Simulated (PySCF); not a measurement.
Cf⁸³⁺ (californium, charge +83) across methods

[Ne] 3s2 3p3, high-spin 4S determinant. All numbers are calculated (PySCF 2.14, the non-relativistic Hamiltonian (point nucleus), in an even-tempered Gaussian basis (16 s from 32 bohr⁻², ratio 2.5; 10 p from 41 bohr⁻², ratio 2.5; 4 d from 150 bohr⁻², ratio 2.7; 4 f from 230 bohr⁻², ratio 2.7)).

```tsv
method	E (hartree)	mean ε 3s α (eV)	mean ε 3s β (eV)	mean ε 3p α (eV)	Σ⟨r²⟩ (bohr²)	⟨S²⟩
M06-2X	-20543.76	-11645.1	-11573.1	-11442.7	0.1494	3.750
UHF	-20542.81316	-11707.9	-11602.0	-11481.0	0.1495	3.750
r2SCANh	-20543.30	-11617.4	-11551.4	-11415.1	0.1495	3.750
PBE	-20542.61	-11592.0	-11545.4	-11400.6	0.1494	3.750
r2SCAN	-20543.28	-11607.3	-11545.6	-11407.6	0.1495	3.750
PBE0	-20542.83	-11621.3	-11560.1	-11421.1	0.1494	3.750
LDA	-20531.43	-11585.8	-11543.1	-11397.3	0.1495	3.750
```

A non-relativistic calculation at this Z misses sizeable relativistic shifts. Spin-orbit coupling, which splits the p, d and f shells strongly at this Z, is absent. Spin-orbit coupling is strong in this species (close to jj coupling), so the high-spin LS determinant is a model state, not a physical level.
